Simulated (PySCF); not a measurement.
C₃H₇O, SMILES CC(C)=[OH+], charge +1. Atoms are numbered in the order given.

```xyz
11

C      1.2891    -0.5065     0.4317
C      0.0116     0.0513    -0.0342
C     -1.2895    -0.5423     0.3226
O      0.0902     1.0898    -0.7707
H      1.1935    -0.9258     1.4444
H      1.5257    -1.3594    -0.2378
H      2.1040     0.2257     0.3600
H     -2.1213    -0.1795    -0.2984
H     -1.4888    -0.2781     1.3806
H     -1.2308    -1.6421     0.2936
H     -0.7708     1.4250    -1.0972
```
Charge +1, spin multiplicity 1.

Coordinates come from a B3LYP-D3(BJ)/def2-SVP optimisation. The isomer is the one that the SMILES or the coordinates give; other isomers of the formula were not compared.

Two levels are set side by side: PBE/pcSseg-1 (PySCF) and HF/pcSseg-1 (PySCF). GIAO shifts against H2O (¹⁷O), TMS (¹H), TMS (¹³C) at the same level; non-relativistic, no solvent, atoms listed together averaged. Differences are taken from unrounded values.

| quantity | PBE |
|---|---|
| δ(¹³C) of C2 (ppm) | 256.4 |
| δ(¹⁷O) of O4 (ppm) | 365.8 |
| δ(¹H) of H11 (ppm) | 11.15 |

Question: These are the PBE values. What does HF give? (An estimate is asked for; the answer gives what the named calculation found.)

Answer: 
```tsv
quantity	HF	PBE minus HF
δ(¹³C) of C2 (ppm)	266.5	-10.1
δ(¹⁷O) of O4 (ppm)	319.7	46.1
δ(¹H) of H11 (ppm)	11.00	0.14
```

Rough cost on one machine, each run with all the roots and properties that it gave: HF against PBE within a factor of 2.
